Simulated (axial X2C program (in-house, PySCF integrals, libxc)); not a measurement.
# FlCl⁺: a run with one poor setting

Computed with an axial X2C code built on PySCF integrals. Spin-free means the one-electron spin-free X2C Hamiltonian. Basis: Fl dyall-v2z [12s14p11d7f], Cl dyall-v2z [6s6p1d] (cores contracted in-house); Gaussian nuclei, density fitting, unrestricted open shells. Masses: Fl 289 u (mass number), Cl 34.969 u.

One setting of this run was spoiled on purpose, so its numbers are not properties of FlCl⁺. Level: MP2, spin-free; state M_S = 0, Λ = 0 (closed shell).

```json
{"R (Å)": "2.160", "E − E(lowest point) (eV)": "1.1620"}
{"R (Å)": "2.260", "E − E(lowest point) (eV)": "0.4810"}
{"R (Å)": "2.334", "E − E(lowest point) (eV)": "0.1898"}
{"R (Å)": "2.409", "E − E(lowest point) (eV)": "0.0403"}
{"R (Å)": "2.483", "E − E(lowest point) (eV)": "0.0000"}
{"R (Å)": "2.570", "E − E(lowest point) (eV)": "0.0570"}
{"R (Å)": "2.657", "E − E(lowest point) (eV)": "0.1957"}
{"R (Å)": "2.768", "E − E(lowest point) (eV)": "0.4543"}
{"R (Å)": "2.905", "E − E(lowest point) (eV)": "0.8426"}
{"R (Å)": "3.104", "E − E(lowest point) (eV)": "1.4693"}
```

Fit: Re 2.478 Å, ωe 364.5 cm⁻¹, residual 0.69 microhartree, De 3.26 eV.

20 electrons were correlated into 40 virtual spinors.

Question: Which setting was spoiled?
A. too few iterations allowed
B. integration grid too coarse
C. an excited determinant was followed
D. virtual space cut too low
E. density fitting set too sparse

Answer: D. Virtual space cut too low: only virtuals below 1 hartree against the usual 25.

Time and hardware: of two timed runs behind this (inputs of 2 atoms), the shorter took 4 s of wall time and the longer 50 s, on one thread of Arm Neoverse N1. The hosts were shared with other jobs.
